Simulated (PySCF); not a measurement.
**Radial density of At⁺ (astatine, charge +1)**

UHF, [Xe] 4f14 5d10 6s1 6p5, high-spin 3P determinant (an excited configuration). All numbers are calculated (PySCF 2.14, a scalar-relativistic core potential, in aug-cc-pVTZ-PP with one added diffuse shell each of d, f type with ECP60MDF (6s5p5d3f, 67 functions)). This is the valence pseudo-density: the core potential removes the inner electrons and smooths the orbitals near the nucleus.

| r (bohr) | 4πr²ρ (e/bohr) | 4πr²(ρα − ρβ) |
| --- | --- | --- |
| 0.00549 | 1.185e-05 | 0.0000 |
| 0.00924 | 3.029e-05 | 0.0000 |
| 0.0155 | 6.654e-05 | 0.0000 |
| 0.0261 | 0.0001138 | 0.0000 |
| 0.0439 | 0.0001720 | 0.0000 |
| 0.0739 | 0.0003473 | 0.0000 |
| 0.124 | 0.002279 | 0.0001 |
| 0.209 | 0.02878 | 0.0007 |
| 0.352 | 0.7403 | 0.0253 |
| 0.592 | 13.15 | 0.3056 |
| 0.995 | 21.32 | -0.0658 |
| 1.67 | 6.073 | 1.3217 |
| 2.82 | 2.116 | 0.5506 |
| 4.74 | 0.1482 | -0.0102 |
| 7.97 | 0.0004525 | -0.0002 |

Energies and moments cover only the electrons outside the core potential. Spin-orbit coupling, absent here, splits the open shell strongly.

(1) Where is the radial spin density 4πr²(ρα − ρβ) most negative, and why is it negative at all?

## Answers

(1) Around r = 0.995 bohr, down to -0.0658 e/bohr: exchange with the open shell polarises the paired shells in an unrestricted calculation.
